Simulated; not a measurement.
An input meant for Cu₂O⁺ (charge 1, doublet; scaled by 1.25).

```yaml
crystal:
  periodic: [true, true, true]
  atoms:
    - {symbol: Cu, position_ang: [-1.411547, -1.234184, 0.838926]}
    - {symbol: Cu, position_ang: [1.745950, 0.968242, -0.483344]}
    - {symbol: O, position_ang: [-0.334403, 0.265930, -0.355583]}
basis:
  gaussian: {orbitals: def2-SVP, fitting: {mean_field: cc-pVTZ-jkfit}}
total_charge: 1
magnetization: {spin_polarized: true, initial_magnetization: 1}
hamiltonian: {xc: {name: PBE}, dispersion: d3bj, pseudopotentials: {relativity: scalar}}
accuracy: high
output: {forces: true}
```

```sh
$ dft run in.yaml --threads 4 --pin off --events-out ev --progress --plain --max-ram 3916MiB
```

It prints (some lines left out):

```
Error: YAML parse error: error: line 2 column 3: crystal: missing field `lattice` (a structure is typed as `lattice` and `atoms`, a molecule's as `atoms` in Å alone, or read from a run's directory, `checkpoint`)
 --> <input>:2:3
1 | crystal:
2 |   periodic: [true, true, true]
3 |   atoms:
4 |     - {symbol: Cu, position_ang: [-1.411547, -1.234184, 0.838926]}
```

(1) Something in this input is off. What?

Results:

(1) The species is marked periodic without a cell. The program refused the input.

Time and hardware: the calculation behind this (3 atoms in its input) lasted 0.05 s of wall time on 4 threads of Arm Neoverse V1. The host was shared, so the time is rough. The program was a development build.
